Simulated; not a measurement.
Values are calculated unless marked as measured or tabulated.
U28.25+, configuration [Ar] 3d10 4s1.75 4p6 4d10 4f14 5s2 5p2 (fractional occupations, a model configuration). Level of theory: Dirac Kohn-Sham, BLYP, spin-unpolarised, spherical densities, point nucleus; open shells fill j = l - 1/2 first (a radial shooting solver on a logarithmic mesh with Libxc functionals).

Normalised radial functions P(r) = r R(r) (large component), r in bohr:

```
   r/bohr * 4d5/2, o 4f7/2 (the largest magnitude, 1.83, reaches the edge; | marks zero, & curves that meet)
0.0007122                             &
0.0009274                             &
 0.001198                             &
  0.00156                             &
 0.002031                             &
 0.002645                             &
 0.003444                             &
 0.004449                             &
 0.005793                             &
 0.007543                             &
 0.009822                             &
  0.01279                             o*
  0.01652                             o*
  0.02151                             o *
  0.02801                             o   *
  0.03648                             o     *
  0.04712                             |o        *
  0.06135                             | o           *
  0.07989                             |   o            *
    0.104                             |       o       *
   0.1355                             |        *    o
    0.175                          *  |                   o
   0.2278           *                 |                        o
   0.2967  *                          |                         o
   0.3863   *                         |                      o
    0.503            *                |               o
   0.6498                     *       |       o
   0.8461                           * |  o
    1.102                             *o
    1.435                             &
    1.868                             &
```

4d5/2: eigenvalue -1440.9 eV, 1 radial node at r = 0.166 bohr, <r> = 0.356 bohr, 90 % of the charge inside 0.524 bohr. 4f7/2: eigenvalue -1099.1 eV, 0 radial nodes, <r> = 0.344 bohr, 90 % of the charge inside 0.528 bohr.

Run time: the calculation behind this took 0.16 s of wall time on one thread (processor not recorded).
